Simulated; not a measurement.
Reactions of FGe2H5 (`[F][GeH2][GeH3]`).

Calculated with an electronic-structure code (gas phase, PBE0-D4/def2-TZVP geometries, no zero-point term in ΔE). CCSD(T)/CBS adds triple-zeta CCSD(T) − MP2 to the extrapolated MP2 energy (def2 sets, frozen cores). This one scheme is used for every species. Functionals use def2-TZVPP. def2 core potentials past Kr. For Ge, Mo, Se outer-core shells are correlated without core-valence functions, which leaves a few kJ/mol of doubt a bond. Scalar relativity is left out up to krypton. One conformer a species, not always the lowest.

```tsv
reaction	PBE-D4 (kJ/mol)
`[F][GeH2][GeH3]` + `F[CH2][AlH2]` → `[F][GeH2][F]` + `[AlH2][CH2][GeH3]`	-137
`[F][GeH2][GeH3]` + `C=CNCC` → `[CH3][GeH2][GeH3]` + `C=CNCF`	71
`[F][GeH2][GeH3]` + `CCBS` → `CC[BH][GeH3]` + `[F][GeH2][SH]`	83
`[F][GeH2][GeH3]` + `N[SiH2]C(Cl)Cl` → `[F][GeH]([Cl])[GeH3]` + `N[SiH2]CCl`	-144
`[F][GeH2][GeH3]` + `CC(O)[SeH]` → `[GeH3][GeH3]` + `CC(O)(F)[SeH]`	65
`[F][GeH2][GeH3]` + `[SiH3][SiH2][SiH2][GeH3]` → `[GeH3][SiH2][SiH2][SiH2][GeH2][GeH3]` + H–F	5
`[F][GeH2][GeH3]` + H₂O → `[OH][GeH2][F]` + GeH₄	-5
`[F][GeH2][GeH3]` + `[SiH3][GeH3]` → `[SiH3][GeH2][GeH2][GeH3]` + H–F	1
`[F][GeH2][GeH3]` + `[O]=[Mo](=[O])([OH])[F]` → `[OH][GeH2][GeH3]` + `[O]=[Mo](=[O])([F])[F]`	11
`[F][GeH2][GeH3]` + `C=CNC` → `C=C[NH][GeH3]` + `[CH3][GeH2][F]`	-28
```

(1) Give the CCSD(T)/CBS values in the same order. (Best estimate.)

Largest T1 diagnostic: 0.025, for `[O]=[Mo](=[O])([OH])[F]`.

## Answers

(1) The program gave: -161, 75, 76, -149, 78, 7, -13, -2, 14, -49 kJ/mol.

Wall-clock times of runs on species here (2 to 20 atoms): PBE-D4/def2-TZVPP single point (30 runs), 0.2 to 6.5 s each on 2 to 8 threads, plus one NVIDIA H100 GPU for 3 of the runs; PBE0-D4/def2-TZVP vibrational analysis (23 runs), 0.8 s to 4.3 min each on 2 to 8 threads, plus one NVIDIA H100 GPU for one of the runs. They ran on various AMD EPYC, Arm Neoverse and Intel Xeon processors (where recorded). Some hosts and some GPUs were shared, so the times are rough. The program was a development build.
